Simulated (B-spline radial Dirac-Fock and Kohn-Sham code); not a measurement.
**Kα2 (K-L2) energies across the elements Hf to At**

The computed values come from a radial finite-basis atomic code: ΔSCF Dirac-Fock with Breit, self-energy and vacuum polarisation, finite nucleus, configuration average. Free neutral atoms. The model has no electron correlation.

| Z | element | energy (eV) | wavelength (Å) |
| --- | --- | --- | --- |
| 72 | Hf | 54601.4 | 0.22707 |
| 73 | Ta | 56273.7 | 0.22032 |
| 74 | W | 57977.4 | 0.21385 |
| 75 | Re | 59713.2 | 0.20763 |
| 76 | Os | 61481.1 | 0.20166 |
| 77 | Ir | 63282.4 | 0.19592 |
| 78 | Pt | 65117.0 | 0.19040 |
| 79 | Au | 66985.7 | 0.18509 |
| 80 | Hg | 68888.5 | 0.17998 |
| 81 | Tl | 70826.6 | 0.17505 |
| 82 | Pb | 72800.2 | 0.17031 |
| 83 | Bi | 74810.2 | 0.16573 |
| 84 | Po | 76856.6 | 0.16132 |
| 85 | At | 78942.2 | 0.15706 |

**Question.** How well does Moseley's law, √E linear in Z, describe these energies?

**Answer.** A straight-line fit gives √(E/eV) = 3.6372·(Z − 7.81). The slope squared is 0.9724 Ry, against 0.7500 Ry for a hydrogen-like ion. The residuals, fit less computed, are Hf -89.7, Ta -50.3, W -15.9, Re +12.9, Os +36.0, Ir +52.2, Pt +61.5, Au +63.3, Hg +57.4, Tl +42.6, Pb +18.8, Bi -15.0, Po -58.7, At -115.1 eV.
